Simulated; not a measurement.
Species: Am XXVIII. Configuration: [Xe] 4f14. Calculated with a radial shooting solver on a logarithmic mesh with Libxc functionals: non-relativistic Kohn-Sham, PBE, spin-polarised, spherical densities, point nucleus; relativity is left out, which matters for an element this heavy. Some entries of the table are withheld. Estimate them.

orbital  occ.  eigenvalue (hartree)  <r^2> (bohr^2)
1s          2             -3972.717             (1)
2s          2             -715.2447        0.005180
2p          6             -693.6433        0.003800
3s          2             -201.2277         0.03100
3p          6             -190.6062         0.02822
3d         10             -170.8037         0.02127
4s          2             -69.95441          0.1359
4p          6             -64.98102          0.1356
4d         10             -55.70977          0.1325
4f         14             -42.84980          0.1195
5s          2             -32.56902          0.4883
5p          6                   (2)          0.5106

Answer. 
(1) 1s <r^2> (bohr^2): 0.0003383
(2) 5p eigenvalue (hartree): -30.42455

Cost: the calculation behind this took 0.19 s (wall time) on one thread (processor not recorded).
